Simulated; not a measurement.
Values are calculated unless marked as measured or tabulated.
Question: The table gives one normalised radial function P(r) = r R(r) of Cm3+ in [Rn] 5f6 7p1 (r in bohr). Code: a radial shooting solver on a logarithmic mesh with Libxc functionals. Model: scalar-relativistic Kohn-Sham, r2SCAN, spin-polarised, spherical densities, finite nucleus; open shells are filled with parallel spins first (spin-orbit coupling, left out, can overturn this in heavy ions); meta-GGA in the generalised Kohn-Sham scheme; Fermi nuclear charge, rms radius 5.8153 fm.

r	P
0.0006142	0.0000
0.0009847	0.0000
0.001591	0.0000
0.002551	0.0000
0.004123	0.0000
0.00661	0.0000
0.01068	0.0002
0.01713	0.0012
0.02768	0.0061
0.04437	0.0268
0.0717	0.1002
0.115	0.2762
0.1858	0.4945
0.2978	0.3818
0.4775	-0.3072
0.7717	-0.9502
1.237	-0.8562
1.999	-0.4046
3.205	-0.0940
5.18	-0.0071
8.304	-0.0001

Which n and l does it have? It may be an empty orbital.

Answer: n = 5, l = 3: the number of nodes gives n - l - 1 = 1, the rise at small r (about r^(l+1), flatter next to the nucleus through relativity) gives l, and the extent must fit the shell. The curve is that of 5f down; the table hardly tells the two spins apart. 5f down (empty): eigenvalue -34.906 eV, 1 radial node at r = 0.400 bohr, <r> = 1.17 bohr, 90 % of the charge inside 1.84 bohr.

Time and hardware: the run behind this needed 0.38 s of wall time on one thread (processor not recorded).
